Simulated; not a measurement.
Reactions of C$_{3}$H$_{9}$BClN, SMILES `CCN(C)BCl`.

Isolated molecules relaxed with PBE0-D4/def2-TZVP; ΔE leaves out vibrations. CBS: MP2 limit from def2 TZ/QZ plus the TZ coupled-cluster correction, frozen cores. def2 core potentials past Kr. For Se, Te outer-core shells are correlated without core-valence functions, which leaves a few kJ/mol of doubt a bond. Scalar relativity is left out up to krypton. One conformer a species, not always the lowest.

Problem. Order these by ΔE at CCSD(T)/CBS, lowest first. (Estimate.)
A. `CCN(C)BCl` + `NCN` → `CCNCN` + `CNBCl`
B. `CCN(C)BCl` + `CB(O)F` → `CCOB(C)F` + `CNBCl`
C. `CCN(C)BCl` + H₂Te → `ClB[TeH]` + `CCNC`
D. `CCN(C)BCl` + H₂Se → `ClB[SeH]` + `CCNC`

Solution. A (+0.11 eV), B (+0.27 eV), D (+0.77 eV), C (+0.91 eV).

Largest T1 diagnostic: 0.014, for `ClB[TeH]`.

Wall-clock times of runs on species here: PBE0-D4/def2-TZVP vibrational analysis (8 runs), 1.5 s to 2.2 min each. They ran on 2 to 4 threads of various AMD EPYC and Arm Neoverse processors (where recorded). Some shared hosts; development build.
